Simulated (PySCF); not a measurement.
## Ionisation energy of U⁷³⁺ by level of theory

U⁷³⁺ [Ar] 3d1 [3d3/2^1, M_J = 3/2] → U⁷⁴⁺ [Ar], as a difference of total energies. All numbers are calculated (PySCF 2.14, the two-component X2C-1e Hamiltonian, in an uncontracted even-tempered set (15 s from 28 bohr⁻², ratio 2.8; 13 p from 36 bohr⁻², ratio 2.8; 8 d from 36 bohr⁻², ratio 2.8; 3 f from 110 bohr⁻², ratio 3)). Correlated levels: [Ne] frozen; the 72 highest virtual spinors dropped. "Screened" scales the spin-orbit matrix elements by Boettger's factors to mimic the two-electron term; Breit and QED terms are absent.

```json
{"method": "GHF (spin-free)", "ionisation energy (eV)": "9084.6"}
{"method": "GMP2 (spin-free)", "ionisation energy (eV)": "9084.2"}
{"method": "GHF (screened spin-orbit)", "ionisation energy (eV)": "9212.3"}
{"method": "GMP2 (screened spin-orbit)", "ionisation energy (eV)": "9212.0"}
```

Breit and QED terms and the two-electron picture change are absent.

The spin-free rows lack the spin-orbit shift.

For comparison: 9210 ± 90 eV (theoretical estimate listed by NIST; NIST Atomic Spectra Database, ionization energies).
